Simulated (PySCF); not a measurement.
N₂O, triplet, geometry from GFN2-xTB (a higher spin typed on purpose: for a closed-shell molecule this is an excited state); M062X/def2-SV(P) in PySCF.

Input for PySCF:
```python
from pyscf import gto, scf, dft

mol = gto.M(
    atom='''
N    -1.11207951    0.18770142   -0.08796653
N    -0.06669695   -0.37241031    0.09662560
O     1.03142941    0.16162027   -0.00757669
''',
    basis='def2-sv(p)',
    spin=2,
    verbose=4,
)

mf = dft.UKS(mol)
mf.xc = 'm062x'
mf.kernel()
```

It wrote (shortened):

```
PySCF version 2.14.0

[INPUT] verbose = 4
[INPUT] num. atoms = 3
[INPUT] num. electrons = 22
[INPUT] charge = 0
[INPUT] spin (= nelec alpha-beta = 2S) = 2
[INPUT] symmetry False subgroup None
[INPUT] Mole.unit = angstrom
[INPUT] Symbol           X                Y                Z      unit          X                Y                Z       unit  Magmom
[INPUT]  1 N     -1.112079510000   0.187701420000  -0.087966530000 AA   -2.101525702641   0.354704276992  -0.166232649828 Bohr   0.0
[INPUT]  2 N     -0.066696950000  -0.372410310000   0.096625600000 AA   -0.126038968844  -0.703753491864   0.182595920622 Bohr   0.0
[INPUT]  3 O      1.031429410000   0.161620270000  -0.007576690000 AA    1.949119101722   0.305418046478  -0.014317869031 Bohr   0.0

nuclear repulsion = 59.5980745595263
number of shells = 18
number of NR pGTOs = 72
number of NR cGTOs = 42
basis = def2-sv(p)
ecp = {}

******** <class 'pyscf.dft.uks.UKS'> ********
method = UKS
initial guess = minao
damping factor = 0
level_shift factor = 0
DIIS = <class 'pyscf.scf.diis.CDIIS'>
diis_start_cycle = 1
diis_space = 8
diis_damp = 0
SCF conv_tol = 1e-09
SCF conv_tol_grad = None
SCF max_cycles = 50
direct_scf = True
direct_scf_tol = 1e-13
number electrons alpha = 12  beta = 10
XC library pyscf.dft.libxc version 7.1.2
    S. Lehtola, C. Steigemann, M. J. T. Oliveira, and M. A. L. Marques,  SoftwareX 7, 1–5 (2018)
XC functionals = m062x
    Y. Zhao and D. G. Truhlar,  Theor. Chem. Acc. 120, 215 (2008)
    Y. Zhao and D. G. Truhlar,  Theor. Chem. Acc. 120, 215 (2008)
radial grids:
    Treutler-Ahlrichs [JCP 102, 346 (1995); DOI:10.1063/1.469408] (M4) radial grids

becke partition: Becke, JCP 88, 2547 (1988); DOI:10.1063/1.454033
pruning grids: <function nwchem_prune>
grids dens level: 3
symmetrized grids: False
atomic radii adjust function: <function treutler_atomic_radii_adjust>
small_rho_cutoff = 0
Set gradient conv threshold to 3.16228e-05
tot grids = 41888
init E= -184.780860199116

cycle= 1 E= -184.21827419821  delta_E= 0.563  |g|= 0.483  |ddm|= 1.71
cycle= 2 E= -184.108732717079  delta_E= 0.11  |g|= 0.754  |ddm|= 0.801
cycle= 3 E= -184.319509793291  delta_E= -0.211  |g|= 0.0918  |ddm|= 0.502
cycle= 4 E= -184.322120793092  delta_E= -0.00261  |g|= 0.069  |ddm|= 0.12
cycle= 5 E= -184.324577152321  delta_E= -0.00246  |g|= 0.0209  |ddm|= 0.0687
cycle= 6 E= -184.325013797732  delta_E= -0.000437  |g|= 0.0071  |ddm|= 0.0303
cycle= 7 E= -184.325142891668  delta_E= -0.000129  |g|= 0.00255  |ddm|= 0.0226
cycle= 8 E= -184.325159444383  delta_E= -1.66e-05  |g|= 0.000768  |ddm|= 0.00915
cycle= 9 E= -184.325160987072  delta_E= -1.54e-06  |g|= 0.000295  |ddm|= 0.00266
cycle= 10 E= -184.32516133517  delta_E= -3.48e-07  |g|= 0.000151  |ddm|= 0.00116
cycle= 11 E= -184.325161446751  delta_E= -1.12e-07  |g|= 6.92e-05  |ddm|= 0.000771
cycle= 12 E= -184.325161466188  delta_E= -1.94e-08  |g|= 4.94e-05  |ddm|= 0.000324
cycle= 13 E= -184.32516147153  delta_E= -5.34e-09  |g|= 1.48e-05  |ddm|= 0.000182
cycle= 14 E= -184.325161472098  delta_E= -5.68e-10  |g|= 6.04e-06  |ddm|= 5.95e-05
Extra cycle  E= -184.325161472132  delta_E= -3.43e-11  |g|= 7.67e-06  |ddm|= 1.4e-05
converged SCF energy = -184.325161472132  <S^2> = 2.007388  2S+1 = 3.0049213
```
